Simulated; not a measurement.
`CB(C)CS` + `O[SiH]1[NH][AlH]1` → `O[Si]1(CS)[NH][AlH]1` + `CBC`  (formal exchange of groups at a C–B bond)

Computed with an electronic-structure code on PBE0-D4/def2-TZVP structures; ΔE is electronic, products minus reactants. CCSD(T)/CBS adds triple-zeta CCSD(T) − MP2 to the extrapolated MP2 energy (def2 sets, frozen cores). Each species was taken in one conformer, which may not be the lowest. Close contacts that the SMILES don't draw, and that count in the energies: S···B 2.35 Å in `CB(C)CS`.

| level | ΔE (eV) |
| --- | --- |
| MP2/def2-QZVPP | 0.15 |
| CCSD/CBS(def2) | 0.09 |

(1) What does CCSD(T)/CBS give? (Best estimate.)

Largest T1 diagnostic among the species: 0.014.

## Answers

(1) Computed: +0.12 eV. The listed levels differ from it by 0.03, -0.03 eV.

In def2-TZVPP, CCSD(T) changes the Hartree–Fock value by +0.17 eV (the triples alone add +0.03 eV) and MP2 changes it by +0.19 eV.

CCSD(T)/CBS has its own doubt, a few kJ/mol and more with outer-core shells, so smaller differences from it don't rank the levels.

Wall times of runs on species here: PBE0-D4/def2-TZVP vibrational analysis (2 runs), 88 to 89 s each. They ran on 2 threads of Arm Neoverse V2 (where recorded). Some shared hosts; development build.
